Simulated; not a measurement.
Cost against result

Saddle point of C$_{3}$H$_{12}$Si, closed shell (C₂H₈Si (C[SiH2]C) + CH₄ → C₃H₁₀Si (C[SiH](C)C) + H₂; bonds formed: Si1–C7, H2–H6; bonds broken: Si1–H2, H6–C7), PBE0-D4/def2-TZVP structure:

Si1  (-0.282, -0.097, -0.059)
H2  (1.344, -0.074, -0.692)
C3  (-0.191, -1.962, -0.034)
C4  (-0.829, 0.839, -1.580)
H5  (-1.431, 0.172, 0.901)
H6  (1.232, 0.449, 0.304)
C7  (0.833, 1.005, 1.477)
H8  (0.265, -2.360, -0.942)
H9  (0.412, -2.293, 0.817)
H10  (-1.194, -2.379, 0.092)
H11  (-0.536, 1.890, -1.496)
H12  (-0.378, 0.437, -2.488)
H13  (-1.919, 0.807, -1.662)
H14  (1.888, 1.297, 1.576)
H15  (0.567, 0.364, 2.318)
H16  (0.219, 1.904, 1.468)
(Å)

Barriers are electronic and count from the start structure reached by relaxing down the imaginary mode.

Program: an electronic-structure code. Basis: as named in each row. Cores are frozen in the correlated methods. B3LYP uses VWN-RPA correlation. Extrapolation: Hartree–Fock as exp(−7.88 √X), correlation as X^−2.97.

Times are rough, for one single point on 8 threads of a shared host (Arm Neoverse V1).

The estimate by CCSD(T) at an estimated basis limit (MP2 extrapolated from triple and quadruple zeta, plus CCSD(T) − MP2 in triple zeta) is 77.58 kcal/mol.

| method | basis | time (s) | barrier (kcal/mol) | method less estimate |
| --- | --- | --- | --- | --- |
| HF | STO-3G | under 1 | 165.77 | 88.19 |
| PBE-D4 | STO-3G | under 1 | 118.21 | 40.63 |
| SPW92 | def2-SVP | under 1 | 60.58 | -17.00 |
| B3LYP-D4 | 6-31G | under 1 | 94.26 | 16.68 |
| PBE-D4 | def2-SVP | under 1 | 69.07 | -8.51 |
| PBE0-D4 | def2-SVP | under 1 | 74.02 | -3.56 |
| SPW92 | def2-TZVPP | under 1 | 59.12 | -18.46 |
| PBE-D4 | def2-TZVPP | 1 | 67.76 | -9.82 |
| BLYP-D4 | def2-TZVPP | 1 | 74.00 | -3.58 |
| B3LYP-D4 | def2-TZVPP | 2 | 77.07 | -0.51 |
| BHLYP-D4 | def2-TZVPP | 2 | 82.42 | 4.84 |
| PBE0-D4 | def2-TZVPP | 2 | 72.06 | -5.52 |
| CAM-B3LYP-D4 | def2-TZVPP | 2 | 78.97 | 1.39 |
| wB97M-V | def2-SVP | 3 | 77.69 | 0.11 |
| r2SCAN-D4 | def2-TZVPP | 3 | 71.42 | -6.16 |
| r2SCAN0-D4 | def2-TZVPP | 3 | 74.40 | -3.18 |
| B2PLYP | def2-TZVPP | 4 | 79.64 | 2.06 |
| CCSD(T) | def2-SVP | 4 | 84.56 | 6.98 |
| RPA on PBE | def2-TZVPP | 4 | 79.14 | 1.56 |
| PBE-QIDH | def2-TZVPP | 4 | 76.28 | -1.30 |
| wB97X-V | def2-TZVPP | 5 | 78.14 | 0.56 |
| wB97M-V | def2-TZVPP | 6 | 76.43 | -1.15 |
| B97M-V | def2-TZVPP | 6 | 73.13 | -4.45 |
| MP2 | def2-QZVPP | 20 | 76.60 | -0.98 |
| CCSD(T) | def2-TZVPP | 150 | 78.72 | 1.14 |

All methods are single points on the PBE0-D4 structures.

T1 diagnostic: at most 0.011.
